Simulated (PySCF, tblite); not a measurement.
Isomers of C7H12P2. Level: GFN2-xTB in tblite, geometry and Hessian alike; calculated harmonic values, unscaled, isolated species. Errors from tens to a few hundred cm⁻¹ against measured bands are possible. One conformer each.

Electronic energies: PBE0/pcSseg-1 single points on the GFN2-xTB geometries (PySCF, gas phase).

| SMILES | electronic energy, lowest = 0 (kcal/mol) |
| --- | --- |
| C#CP(C1CC1)P(C)C | 17.7 |
| C#CC/P=P/[C@H](C)CC | 16.3 |
| C/C=C/P=P\C1CCC1 | 0.0 |

Question: How do GFN2-xTB zero-point energies change the relative energies?

Answer: 
```csv
SMILES,ZPE (kcal/mol),of it from modes above 1550 cm⁻¹,electronic (kcal/mol),"with ZPE, lowest = 0 (kcal/mol)",lowest mode (cm⁻¹),rings
C/C=C/P=P\C1CCC1,107.3,53.9,0.0,0.0,20i,1
C#CC/P=P/[C@H](C)CC,105.8,54.9,16.3,14.8,17,0
C#CP(C1CC1)P(C)C,103.5,55.6,17.7,13.9,39,1
```

The zero-point energies span 3.8 kcal/mol, from `C#CP(C1CC1)P(C)C` to `C/C=C/P=P\C1CCC1`. Slightly imaginary modes are left out of the zero-point energy: `C/C=C/P=P\C1CCC1` 19.5i cm⁻¹. The lowest isomer stays, but the order above it changes.

Question: And how do the electronic energies of GFN2-xTB itself compare?

Answer: `C/C=C/P=P\C1CCC1` 0.0; `C#CC/P=P/[C@H](C)CC` 13.5; `C#CP(C1CC1)P(C)C` 20.8 kcal/mol, lowest = 0. Against the energies above, taken from the same isomer `C/C=C/P=P\C1CCC1`, the largest difference is 3.1 kcal/mol.

Cost: 3 of the runs behind this (PBE0/pcSseg-1 NMR shielding; inputs of 21 atoms) took 48 s to 2.8 min of wall time each, on one thread (processor not recorded).
